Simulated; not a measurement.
The numbers below are computed, except where a source is named.
Species: Md4+. Configuration: [Rn] 5f10 7p1 (not the ground configuration).

Level of theory: scalar-relativistic Kohn-Sham, PBEsol, spin-unpolarised, spherical densities, finite nucleus; Fermi nuclear charge, rms radius 5.89 fm (estimated from 0.836 A^(1/3) + 0.57 fm) (a radial shooting solver on a logarithmic mesh with Libxc functionals).

Energy parts (eV):
part                       energy
total                  -968609.15
kinetic                1189969.77
electron-nucleus      -2493729.02
Hartree                 350126.06
exchange-correlation    -14975.95

Orbitals (lengths in bohr, moments of r in powers of bohr; <r^-3> diverges for s and p1/2):
orbital,occ.,eigenvalue (eV),<r>,<r^-3>,<r^2>,<1/r>
1s,2,-146224.3,0.01181,-,0.0001989,146.7
2s,2,-28421.97,0.04952,-,0.002932,34.65
2p,6,-22754.98,0.04751,71420,0.002775,27.27
3s,2,-7427.620,0.1281,-,0.01884,12.64
3p,6,-5887.184,0.1346,17980,0.02106,10.60
3d,10,-4737.871,0.1231,1816,0.01770,9.712
4s,2,-2033.551,0.2748,-,0.08524,5.542
4p,6,-1532.276,0.3003,4966,0.1024,4.739
4d,10,-1094.417,0.3102,465.6,0.1106,4.272
4f,14,-654.4354,0.2994,107.7,0.1040,3.934
5s,2,-514.7880,0.5553,-,0.3447,2.576
5p,6,-352.8756,0.6303,1303,0.4457,2.184
5d,10,-201.4071,0.7237,103.8,0.5939,1.843
6s,2,-116.0028,1.185,-,1.564,1.126
6p,6,-75.4000,1.448,232.0,2.342,0.8953
5f,10,-62.0111,0.9705,14.26,1.113,1.347
7p,1,-28.1700,3.210,46.74,11.39,0.3943

The highest occupied level is 7p at -28.170 eV. Summed over all electrons, <r^2> = 52.72 bohr^2, which gives a Langevin (diamagnetic) susceptibility term of -41.8 x 10^-6 cm^3/mol. The density falls to 0.001 e/bohr^3 at r = 4.18 bohr. The electron density at the nucleus is 1.494e+07 e/bohr^3 (large components only).

Run time: the calculation behind this took 0.24 s (wall time) on one thread (processor not recorded).
